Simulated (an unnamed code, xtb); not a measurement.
# Two structures of H3InO2S

We compare I, `[OH][In]([OH])[SH]`, a singlet, with II, a singlet given by its coordinates. Both are isolated molecules in the gas phase, relaxed with PBE0-D4/def2-SVP; the shapes shown needn't be the lowest conformers.

I (Å):

```yaml
atoms:
  - { symbol: In, position_ang: [0.4684, -0.4243, 0.9812] }
  - { symbol: O, position_ang: [-0.1111, -2.1486, 0.1664] }
  - { symbol: O, position_ang: [0.2549, -0.0197, 2.9258] }
  - { symbol: S, position_ang: [1.4627, 1.2596, -0.3731] }
  - { symbol: H, position_ang: [-0.4991, -2.7553, 0.8073] }
  - { symbol: H, position_ang: [-0.1538, -0.7375, 3.4229] }
  - { symbol: H, position_ang: [1.6051, 2.0828, 0.6910] }
```

II (Å):

```yaml
atoms:
  - { symbol: In, position_ang: [-1.0991, -1.5452, 0.6841] }
  - { symbol: O, position_ang: [0.5063, -1.0963, -1.2224] }
  - { symbol: O, position_ang: [0.1699, 0.1831, 0.8697] }
  - { symbol: S, position_ang: [0.6034, 0.8606, 2.3179] }
  - { symbol: H, position_ang: [0.2148, -0.6686, -2.0354] }
  - { symbol: H, position_ang: [0.7429, -0.3605, -0.5951] }
  - { symbol: H, position_ang: [-0.1719, 1.9787, 2.2891] }
```

Close contacts (Å): In1–O2 2.53, In1–O3 2.15, O3–S4 1.66, O2–H5 0.96, O2–H6 1.00, S4–H7 1.36.

Q: Estimate which is lower in electronic energy at CCSD(T)/def2-SVP + ΔMP2/def2-TZVPP, and by roughly how much.

A: The CCSD(T)/def2-SVP + ΔMP2/def2-TZVPP calculation puts structure I lower, by 88.6 kJ/mol.

How the difference moves with the method:

| level | geometry | E(II) − E(I) (kJ/mol) | departure from the last row (kJ/mol) | job, with rough time for the two |
| --- | --- | --- | --- | --- |
| PBE0-D4/def2-SVP | PBE0-D4/def2-SVP | +71.9 | −16.7 | optimisation, 28 s |
| HF/def2-SVP | PBE0-D4/def2-SVP | +97.4 | +8.8 | part of the CCSD(T) run |
| MP2/def2-SVP | PBE0-D4/def2-SVP | +121.0 | +32.4 | part of the CCSD(T) run |
| CCSD(T)/def2-SVP | PBE0-D4/def2-SVP | +98.1 | +9.5 | single point |
| CCSD(T)/def2-SVP + ΔMP2/def2-TZVPP | PBE0-D4/def2-SVP | +88.6 |  | single point, 11 s |

The levels shown agree on the order. The largest departure from CCSD(T)/def2-SVP + ΔMP2/def2-TZVPP is that of MP2/def2-SVP, 32.4 kJ/mol. Levels run at GFN2-xTB geometries aren't shown. The last row adds to CCSD(T) the change of the MP2 difference between the two basis sets, here −9.5 kJ/mol.

With harmonic frequencies from PBE0-D4/def2-SVP (ideal gas, rigid rotor, one conformer each, 298.15 K, 1 atm): the zero-point term adds +5.9 kJ/mol; ΔH is +93.2 and ΔG +93.9 kJ/mol.

The correlated steps freeze 11 core orbitals; the filled d shell of In is correlated, in a basis made for valence electrons. Atoms past krypton carry core potentials in the def2 sets and no spin–orbit term is included. Mirror images aren't counted in ΔG. Programs: unnamed code; the last row on 2 threads of Intel(R) Xeon(R) 6975P-C (Granite Rapids) on a shared host.

Run times: on 2 threads of Intel Xeon 6975P-C (Granite Rapids). The machines were shared, so the times are rough. The unnamed code was a development build.
